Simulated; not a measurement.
Consider the ligand exchange at a Zn–O bond: `C[SiH2][O][ZnH]` + `OC(F)F` → `FC(F)[O][ZnH]` + `C[SiH2]O`.

Computed with an electronic-structure code on PBE0-D4/def2-TZVP structures; ΔE is electronic, products minus reactants. CBS: MP2 limit from def2 TZ/QZ plus the TZ coupled-cluster correction, frozen cores. This one scheme is used for every species. Functionals use def2-TZVPP. HSE06 is defined as in plane-wave codes. Scalar relativity is left out up to krypton. Each species was taken in one conformer, which may not be the lowest.

| level | ΔE (kJ/mol) | difference from CCSD(T)/CBS |
| --- | --- | --- |
| revPBE-D4 | -2.9 | -4.4 |
| HSE06-D4 | 0.0 | -1.5 |
| BHLYP | 0.0 | -1.5 |
| CCSD/def2-SVP | 4.0 | 2.5 |
| CCSD(T)/def2-SVP | 3.9 | 2.4 |
| HF/def2-TZVPP | 1.2 | -0.3 |
| CCSD/def2-TZVPP | 1.7 | 0.2 |
| SCS-MP2/def2-QZVPP | 3.4 | 1.9 |
| HF/CBS(def2) | 2.1 | 0.6 |
| MP2/CBS(def2) | 3.2 | 1.7 |
| CCSD(T)/CBS | 1.5 | 0 |

Largest T1 diagnostic among the species: 0.015.

Leaving LDA and LC-ωPBE aside and taking each functional with its dispersion term where it has one, the values, not all of them listed here, spread over 4.7 kJ/mol, from revPBE-D4 to PBE-QIDH.

Wall times of runs on species here: PBE0-D4/def2-TZVP vibrational analysis (4 runs), 39 s to 2.5 min each. They ran on 2 to 4 threads of AMD EPYC 7R13 or Arm Neoverse N1 (where recorded), plus one NVIDIA H100 GPU for one of the runs. Some shared hosts and GPUs; development build.
